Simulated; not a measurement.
Ligand exchange: C2H3AlCl2 + SiH(CH3)3 → C2H4AlCl + Si(CH3)3Cl

Gas-phase species: C2H3AlCl2 `C=[CH][Al]([Cl])[Cl]`, singlet; SiH(CH3)3 (trimethylsilane), singlet; C2H4AlCl `C=[CH][AlH][Cl]`, singlet; Si(CH3)3Cl (chlorotrimethylsilane), singlet. The partners trade Cl for H: Al–Cl and Si–H bonds give way to Al–H and Si–Cl.

Shapes, held fixed at every level: PBE0-D4/def2-TZVP. Flexible molecules stand in one conformer, not always the lowest. Programs: an electronic-structure code. The zero-point and thermal change to 298 K, harmonic and unscaled (PBE0-D4/def2-TZVP), is -3.4 kJ/mol.

```json
{"level": "PBE0-D4/def2-TZVPP", "kind": "global hybrid", "ΔH(298 K) (kJ/mol)": "+44.6", "less CCSD(T)/CBS estimate": "-2.1"}
{"level": "wB97M-V/def2-TZVPP", "kind": "range-separated hybrid", "ΔH(298 K) (kJ/mol)": "+43.2", "less CCSD(T)/CBS estimate": "-3.5"}
{"level": "MP2/def2-TZVPP", "kind": "perturbation theory", "ΔH(298 K) (kJ/mol)": "+46.6", "less CCSD(T)/CBS estimate": "-0.1"}
{"level": "CCSD(T)/def2-SVP", "kind": "coupled cluster or CI", "ΔH(298 K) (kJ/mol)": "+55.3", "less CCSD(T)/CBS estimate": "+8.6"}
{"level": "CCSD/def2-SVP", "kind": "coupled cluster or CI", "ΔH(298 K) (kJ/mol)": "+55.7", "less CCSD(T)/CBS estimate": "+9.0"}
{"level": "CCSD/def2-TZVPP", "kind": "coupled cluster or CI", "ΔH(298 K) (kJ/mol)": "+48.8", "less CCSD(T)/CBS estimate": "+2.1"}
{"level": "CCSD(T)/CBS estimate", "kind": "coupled cluster or CI", "ΔH(298 K) (kJ/mol)": "+46.7", "less CCSD(T)/CBS estimate": "0.0"}
```

The highest level, CCSD(T)/CBS estimate, gives ΔH(298 K) = +46.7 kJ/mol; the levels span +43.2 to +55.7. The column of differences is taken from that level and isn't an error. No measured value is set beside it here. The CBS estimate extrapolates MP2 from def2-TZVPP and def2-QZVPP and adds CCSD(T) − MP2 in the triple-zeta set, cores frozen.

Timing: 24 timed runs behind this (inputs of 8 to 14 atoms) took 2.5 s to 16 min of wall time each (median 22 s), on 2 to 4 threads of Arm Neoverse V1 (where recorded). Of these: PBE0-D4/def2-TZVPP single point (4 runs), 3.5 to 6.5 s each; wB97M-V/def2-TZVPP single point (4 runs), 12 to 24 s each; MP2/def2-QZVPP single point (4 runs), 20 to 41 s each; PBE0-D4/def2-TZVP vibrational analysis (4 runs), 2.1 to 4.7 min each. Each time covers all that its run computed. Some hosts were shared with other jobs. The program was a development build.
